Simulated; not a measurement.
Relaxation path of C2H6OSi2 (intended: SMILES C1=C[SiH2][SiH2]O1) (flat 2D drawing taken as the geometry). Level of theory: PBE0/def2-TZVP, restricted.

SMILES: [SiH2]1OC=C[SiH2]1
```xyz
11

C      1.6596    -0.9322     0.0000
C      1.2697     0.7213     0.0000
Si    -0.4233     0.8614     0.0000
Si    -1.0797    -0.7055     0.0000
O      0.2076    -1.8140     0.0000
H      2.6575    -1.3502     0.0000
H      1.9757     1.5411     0.0000
H     -1.8312     1.2846     0.0000
H     -0.1495     2.3059     0.0000
H     -1.9174    -1.9137     0.0000
H     -2.3689     0.0013     0.0000
```
Charge 0, spin multiplicity 1.

Energy above the end point at the optimiser's evaluations (trial steps that it rejected included):

```
evaluation | kcal/mol
        1 | ############################## 306.59
        3 | ######## 77.83
        4 | ###### 56.42
        6 | ### 25.70
        8 | # 7.87
       10 |  2.25
       11 |  0.80
       13 |  0.18
       15 |  0.01
       17 |  0.00
       18 |  0.00
       20 |  0.00
```

Distances along the way (Å):

```
evaluation  H8–H10  Si3–H8  Si4–H11  H8–H11
----------  ------  ------  -------  ------
1             3.20    1.47     1.47    1.39
4             3.01    1.78     1.76    1.28
8             2.38    2.49     2.18    0.79
12            2.79    3.23     2.81    0.76
16            3.02    3.53     3.16    0.75
20            3.03    3.57     3.19    0.75
```

Outcome: it ends as a complex of C2H4OSi2 + H2 (closest contact H8···H10 3.0 Å), SMILES [H][H].c1c[siH][siH]o1; minimum of the loosely bound pieces (C1). The run left the plane of its flat start without a push: numerical noise or an electronic solution of lower symmetry broke it. Distances between the pieces and their soft modes are only loosely converged. Another start of this set ends 51.4 kcal/mol lower at this level (the intended structure, SMILES C1=C[SiH2][SiH2]O1; Cs).
